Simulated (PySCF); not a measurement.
# Continuum solvent and chemical shifts

Bonds (- single, = double, # triple, : aromatic): F1-B2 1.322 Å, B2-F3 1.325 Å, B2-C4 1.566 Å, C4-C5 1.529 Å, C5-B6 1.561 Å, B6-Cl7 1.761 Å, B6-Cl8 1.749 Å. C4 carries H9, H10; C5 carries H11, H12.

GIAO PBE0/pcSseg-1 in PySCF 2.14 on one PBE0-D3(BJ)/def2-SVP conformer, non-relativistic, equivalent nuclei averaged. Solvents enter as an IEF-PCM continuum (cyclohexane with ε = 2.0, methanol with ε = 32.6) around the gas-phase geometry. Shifts are referred to CFCl3, BF3·OEt2, TMS computed in the same medium.

Gas phase, δ in ppm: F1/F3 -65.6, B6 67.1, B2 29.7, C5 25.1, C4 10.2, H11/H12 1.63, H9/H10 0.92. Dipole moment 2.35 D.

(1) How does each δ change in the continuum?

(2) Which of the listed nuclei move most (in ppm), and what does the model miss?

## Answers

(1) 
| atoms | environment | Δδ, cyclohexane | Δδ, methanol |
| --- | --- | --- | --- |
| F1/F3 | fluorine bonded to B | -1.3 | -2.9 |
| B6 | boron bonded to C, 2 Cl | +0.5 | +1.1 |
| B2 | boron bonded to C, 2 F | +0.5 | +1.3 |
| C5 | sp3 CH2 bonded to B | +0.6 | +1.5 |
| C4 | sp3 CH2 bonded to B | +0.3 | +0.8 |
| H11/H12 | hydrogen on an sp3 CH2 bonded to B | +0.08 | +0.21 |
| H9/H10 | hydrogen on an sp3 CH2 bonded to B | +0.09 | +0.22 |

Changes are relative to the gas phase. The dipole moment becomes 2.58 D in cyclohexane, 2.97 D in methanol.

(2) F1/F3 (fluorine bonded to B, -2.9 ppm) in methanol. A continuum only polarises the solute; specific hydrogen bonds, the anisotropy of aromatic solvents and changes of geometry or conformer are outside it.

Cost: 3 timed runs behind this (PBE0/pcSseg-1 NMR shielding; inputs of 12 atoms) needed 15 to 17 s of wall time each, on one thread of Arm Neoverse V2. The hosts were shared with other jobs, which can slow a run.
